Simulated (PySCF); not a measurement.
C3H9Ga, charge +1, doublet, geometry from GFN2-xTB (such geometries of metal compounds can be far from the true shape) (a state made from the parent by changing its charge; the spin is typed, not shown lowest). Base run: DF-CAMB3LYP/6-31G* (PySCF).

PySCF was given this input:
```python
from pyscf import gto, scf, dft

mol = gto.M(
    atom='''
Ga   -0.10800861   -0.11117636   -0.00855833
C    -1.53757200   -1.54702988   -0.14739831
H    -1.35825288   -2.16902201   -1.03024106
H    -2.52351774   -1.07925486   -0.23737894
H    -1.51426668   -2.17951398    0.74618352
C     0.16620875    1.82685741   -0.91483743
H     1.16046342    1.86214239   -1.35894055
H     0.04128769    2.57037161   -0.12792575
H    -0.62646567    1.87693107   -1.66125405
C     1.73427024    0.09315134    1.09157959
H     1.70336765    1.03473657    1.63910385
H     2.54834324    0.06614606    0.36764782
H     1.73986585   -0.77394293    1.75205008
''',
    basis='6-31g*',
    charge=1,
    spin=1,
    verbose=4,
)

mf = dft.UKS(mol)
mf.xc = 'camb3lyp'
mf = mf.density_fit(auxbasis='def2-universal-jkfit')
mf.kernel()
```

Variants of this job, named by their change:

| change | ΔE vs base (kcal/mol) | <S^2> | SCF cycles | outcome |
|---|---|---|---|---|
| base | 0.000 | 0.771 | 12 | converged |
| charge = 2; multiplicity = 3 | 345.3 | 2.025 | 12 | converged |
| charge = 2; multiplicity = 1 | 356.6 | 0.000 | 12 | converged |
| charge = 3; multiplicity = 2 | 837.9 | 0.759 | 17 | converged |
| reference = restricted open-shell | 2.06 | 0.750 | 13 | converged |
| charge = 2; multiplicity = 3; reference = restricted open-shell | 348.6 | 2.000 | 11 | converged |
| charge = 1; multiplicity = 4; reference = restricted open-shell | 126.6 | 3.750 | 33 | converged |
| charge = 3; multiplicity = 2; reference = restricted open-shell | 838.9 | 0.750 | 12 | converged |
| charge = 1; multiplicity = 6 | - | - | 50 | not converged |
| charge = 0; multiplicity = 1 | -183.9 | 0.000 | 10 | converged |
| charge = 1; multiplicity = 4 | 124.8 | 3.757 | 17 | converged |

Open shells are given as the SCF converged; they aren't shown to be the lowest states, and a large step between rows can be another state.

All states are at the same geometry, so the differences are vertical. Another spin state of an ion may lie lower. Anions depend strongly on diffuse functions, and one that lies above the neutral species isn't bound at this level. A row whose <S^2> is well above S(S+1) is a mixture of spin states.
